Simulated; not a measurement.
Po III, 82 electrons, occupied as [Xe] 4f14 5d9.5 6s2 6p2 7p0.5 (fractional occupations, a model configuration).

All-electron calculation, Dirac Kohn-Sham, exchange-only LDA, spin-unpolarised, spherical densities, point nucleus; open shells fill j = l - 1/2 first. Program: a radial shooting solver on a logarithmic mesh with Libxc functionals.

Energy parts (eV):
| part | energy |
|---|---|
| total | -604789.42 |
| kinetic | 710918.12 |
| electron-nucleus | -1535234.84 |
| Hartree | 230019.95 |
| exchange | -10492.65 |

Orbitals (lengths in bohr, moments of r in powers of bohr; <r^-3> diverges for s and p1/2):
| orbital | occ. | eigenvalue (eV) | <r^-3> | small-component weight |
|---|---|---|---|---|
| 1s1/2 | 2 | -93062.47 | - | 1.03e-01 |
| 2s1/2 | 2 | -16798.90 | - | 2.39e-02 |
| 2p1/2 | 2 | -16150.64 | - | 2.40e-02 |
| 2p3/2 | 4 | -13696.27 | 25460 | 2.10e-02 |
| 3s1/2 | 2 | -4092.039 | - | 8.08e-03 |
| 3p1/2 | 2 | -3798.613 | - | 8.03e-03 |
| 3p3/2 | 4 | -3247.287 | 6069 | 7.14e-03 |
| 3d3/2 | 4 | -2767.311 | 1069 | 7.04e-03 |
| 3d5/2 | 6 | -2650.835 | 863.2 | 6.80e-03 |
| 4s1/2 | 2 | -966.9994 | - | 2.82e-03 |
| 4p1/2 | 2 | -838.9513 | - | 2.72e-03 |
| 4p3/2 | 4 | -701.9146 | 1515 | 2.37e-03 |
| 4d3/2 | 4 | -493.8416 | 244.2 | 2.17e-03 |
| 4d5/2 | 6 | -468.2775 | 192.3 | 2.09e-03 |
| 4f5/2 | 6 | -197.3348 | 43.54 | 1.73e-03 |
| 5s1/2 | 2 | -192.5948 | - | 7.97e-04 |
| 4f7/2 | 8 | -191.3536 | 41.16 | 1.70e-03 |
| 5p1/2 | 2 | -147.3026 | - | 7.09e-04 |
| 5p3/2 | 4 | -119.7701 | 300.9 | 5.98e-04 |
| 5d3/2 | 4 | -55.7793 | 34.67 | 4.12e-04 |
| 5d5/2 | 5.5 | -52.2332 | 26.70 | 3.87e-04 |
| 6s1/2 | 2 | -35.3790 | - | 1.52e-04 |
| 6p1/2 | 2 | -24.7226 | - | 1.12e-04 |
| 6p3/2 | 0 | -21.2709 | 37.28 | 9.17e-05 |
| 7s1/2 | 0 | -11.1187 | - | 3.28e-05 |
| 6d3/2 | 0 | -10.1398 | 2.496 | 3.96e-05 |
| 6d5/2 | 0 | -9.8833 | 1.965 | 3.79e-05 |
| 7p1/2 | 0.5 | -8.5812 | - | 2.47e-05 |
| 7p3/2 | 0 | -7.9071 | 7.669 | 2.22e-05 |

The highest occupied level is 7p1/2 at -8.581 eV. The configuration is held as typed, so some empty levels lie below it. The density falls to 0.001 e/bohr^3 at r = 4.09 bohr. Summed over all electrons, <r^2> = 64.71 bohr^2, which gives a Langevin (diamagnetic) susceptibility term of -51.2 x 10^-6 cm^3/mol.

Run time: the run behind this needed 0.26 s on one thread (processor not recorded).
